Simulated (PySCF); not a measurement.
[RuCp(CO)3]+, C8H5O3Ru (charge +1 and singlet state).
Bonds: Ru1–C2, Ru1–C3, Ru1–C4, Ru1–C5, Ru1–C6, Ru1–C12, Ru1–C14, Ru1–C16, C2–C3, C2–C6, C3–C4, C4–C5, C5–C6, C12–O13, C14–O15, C16–O17. Hydrogens: H7 on C2; H8 on C3; H9 on C4; H10 on C5; H11 on C6.

Computed by this run: PySCF, PBE0-D3(BJ)/def2-SVP geometry optimisation, gas phase, def2 core potentials past Kr; density fitting, grid level 1; the optimiser is geomeTRIC in internal coordinates, started from a GFN2-xTB structure with every atom displaced at random (about 0.03 Å).

Geometry at step 2:
```
atom  x, y, z in Å
Ru1     0.0280   -0.0315   -0.6481
C2     -1.2260   -0.1073    1.2107
C3     -0.4507    1.0933    1.2340
C4      0.9226    0.7824    1.2120
C5      1.0304   -0.6506    1.2333
C6     -0.2862   -1.1936    1.2316
H7     -2.3149   -0.1905    1.3047
H8     -0.8071    2.1232    1.3111
H9      1.7188    1.5239    1.3543
H10     1.9559   -1.2119    1.3571
H11    -0.5396   -2.2502    1.3012
C12     1.6103    0.0136   -1.7384
O13     2.5541    0.0560   -2.3651
C14    -0.7848    1.3627   -1.6503
O15    -1.2865    2.2137   -2.2051
C16    -0.8166   -1.3664   -1.7380
O17    -1.3363   -2.1676   -2.3446
```

**Question.** Give the atomic forces at this geometry.

**Answer.** 
```json
{"atom": "Ru1", "Fx (eV/Å)": "-0.304", "Fy (eV/Å)": "0.226", "Fz (eV/Å)": "-0.132"}
{"atom": "C2", "Fx (eV/Å)": "0.143", "Fy (eV/Å)": "-0.045", "Fz (eV/Å)": "0.081"}
{"atom": "C3", "Fx (eV/Å)": "-0.408", "Fy (eV/Å)": "0.497", "Fz (eV/Å)": "0.171"}
{"atom": "C4", "Fx (eV/Å)": "0.366", "Fy (eV/Å)": "-0.057", "Fz (eV/Å)": "0.510"}
{"atom": "C5", "Fx (eV/Å)": "0.070", "Fy (eV/Å)": "-0.255", "Fz (eV/Å)": "0.281"}
{"atom": "C6", "Fx (eV/Å)": "0.200", "Fy (eV/Å)": "0.142", "Fz (eV/Å)": "0.212"}
{"atom": "H7", "Fx (eV/Å)": "0.228", "Fy (eV/Å)": "0.049", "Fz (eV/Å)": "-0.187"}
{"atom": "H8", "Fx (eV/Å)": "-0.268", "Fy (eV/Å)": "-0.106", "Fz (eV/Å)": "-0.193"}
{"atom": "H9", "Fx (eV/Å)": "-0.051", "Fy (eV/Å)": "-0.294", "Fz (eV/Å)": "-0.298"}
{"atom": "H10", "Fx (eV/Å)": "0.010", "Fy (eV/Å)": "-0.084", "Fz (eV/Å)": "-0.208"}
{"atom": "H11", "Fx (eV/Å)": "0.010", "Fy (eV/Å)": "-0.082", "Fz (eV/Å)": "-0.119"}
{"atom": "C12", "Fx (eV/Å)": "0.080", "Fy (eV/Å)": "-0.088", "Fz (eV/Å)": "-0.089"}
{"atom": "O13", "Fx (eV/Å)": "-0.185", "Fy (eV/Å)": "0.006", "Fz (eV/Å)": "0.162"}
{"atom": "C14", "Fx (eV/Å)": "-0.047", "Fy (eV/Å)": "0.123", "Fz (eV/Å)": "-0.316"}
{"atom": "O15", "Fx (eV/Å)": "0.015", "Fy (eV/Å)": "-0.021", "Fz (eV/Å)": "0.086"}
{"atom": "C16", "Fx (eV/Å)": "0.196", "Fy (eV/Å)": "0.036", "Fz (eV/Å)": "0.070"}
{"atom": "O17", "Fx (eV/Å)": "-0.055", "Fy (eV/Å)": "-0.047", "Fz (eV/Å)": "-0.030"}
```

The largest, 0.67 eV/Å, acts on C3; the rms over all components is 0.198 eV/Å. The forces sum to zero within rounding, as they must for an isolated molecule in no field.

**Question.** Give the force on C3 in Eh/bohr and in nN.

**Answer.** 0.665 eV/Å ÷ 51.422 = 0.01294 Eh/bohr, and 0.665 eV/Å × 1.602 = 1.07 nN.

**Question.** How far is this geometry from the end of the optimisation?

**Answer.** 0.086 eV above it, and 0.056 Å rms away after alignment. The bonds farthest from their final lengths, with half the difference of the two atoms' forces along the bond (positive lengthens):

```csv
bond,now (Å),final (Å),force along bond (eV/Å)
Ru1–C5,2.220,2.238,+0.33
Ru1–C4,2.219,2.235,+0.35
Ru1–C2,2.243,2.230,-0.03
C3–C4,1.408,1.421,+0.44
Ru1–C14,1.900,1.911,-0.04
Ru1–C6,2.232,2.242,+0.13
```

The angle farthest from its final value is Ru1–C4–H9, 130.5° against 124.7°.

Of the 6 listed bonds off by 0.010 Å or more, this force points towards the final length in 5.

The cost below is that of the whole optimisation. Hardware: one thread of an Arm Neoverse V1, shared host with 32 logical CPUs at a one-minute load of 17. Cost: 8.6 min wall, 1.1 GiB resident at most.
